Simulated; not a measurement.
# A relaxation, step by step

CH6Cl3Si2, doublet, PBE0-D4/def2-TZVP. Settings:

```yaml
hamiltonian: {xc: pbe0, dispersion: d4}
relax: {f_tol: 0.005, max_steps: 200}
```

Start, a step off a saddle point along its unstable mode:

H1  (-0.258, 0.293, 1.148)
Si2  (-0.006, -1.552, -0.090)
C3  (0.281, -0.779, -1.762)
Si4  (-0.253, 1.591, 1.511)
Cl5  (1.538, 2.081, 2.349)
Cl6  (-1.722, 2.090, 2.836)
Cl7  (-0.500, 2.750, -0.156)
H8  (1.165, -2.270, 0.465)
H9  (-1.268, -2.319, 0.026)
H10  (-0.575, -0.176, -2.071)
H11  (1.165, -0.138, -1.756)
H12  (0.434, -1.570, -2.501)
(Å)

| step | energy less the last (meV) | largest force component (eV/Å) |
| --- | --- | --- |
| 1 | 492.5 | 4.088 |
| 4 | 91.9 | 0.324 |
| 7 | 76.8 | 0.095 |
| 10 | 69.5 | 0.153 |
| 13 | 65.9 | 0.039 |
| 16 | 63.5 | 0.051 |
| 19 | 57.4 | 0.306 |
| 22 | 43.6 | 0.117 |
| 25 | 39.5 | 0.051 |
| 28 | 36.0 | 0.081 |
| 31 | 26.9 | 0.150 |
| 34 | 9.3 | 0.132 |
| 37 | 2.9 | 0.014 |
| 40 | 1.0 | 0.034 |
| 43 | 0.4 | 0.033 |
| 46 | 0.1 | 0.004 |
| 49 | 0.0 | 0.004 |
| 50 | 0.0 | 0.002 |

Step 34, positions (Å) and forces (eV/Å):

```
atom       x       y       z      Fx      Fy      Fz
  H1  -1.339   0.469   2.148   0.014   0.093  -0.027
 Si2  -0.055  -1.600  -0.255   0.121   0.004  -0.080
  C3   0.515  -0.693  -1.798  -0.044  -0.067  -0.042
 Si4  -0.547   1.634   1.724   0.034  -0.053   0.010
 Cl5   1.434   1.182   1.753   0.060  -0.048  -0.009
 Cl6  -0.848   3.181   3.009  -0.064   0.004  -0.025
 Cl7  -1.059   2.204  -0.160  -0.055   0.014   0.057
  H8   1.088  -2.218   0.488  -0.113   0.034  -0.058
  H9  -1.085  -2.633  -0.569   0.019   0.005   0.023
 H10  -0.335  -0.224  -2.308   0.132  -0.065   0.075
 H11   1.234   0.088  -1.535  -0.034  -0.032  -0.035
 H12   0.997  -1.391  -2.498  -0.070   0.111   0.111
```

Last step (50):

| atom | x (Å) | y (Å) | z (Å) |
| --- | --- | --- | --- |
| H1 | -1.1677 | 0.4101 | 2.2912 |
| Si2 | -0.0896 | -1.5600 | -0.2681 |
| C3 | 0.6183 | -0.7011 | -1.7724 |
| Si4 | -0.5545 | 1.6158 | 1.7225 |
| Cl5 | 1.4480 | 1.3469 | 1.4856 |
| Cl6 | -0.8492 | 3.1798 | 2.9886 |
| Cl7 | -1.4014 | 2.0660 | -0.0701 |
| H8 | 0.9400 | -2.3333 | 0.4810 |
| H9 | -1.2356 | -2.4479 | -0.6136 |
| H10 | -0.1551 | -0.1289 | -2.2879 |
| H11 | 1.4160 | -0.0145 | -1.4831 |
| H12 | 1.0307 | -1.4326 | -2.4738 |

The run took 100 s on 4 CPU threads of an AMD EPYC 7R13 and a share of one NVIDIA H100 (shared host), with 1 GiB of host memory at its peak.
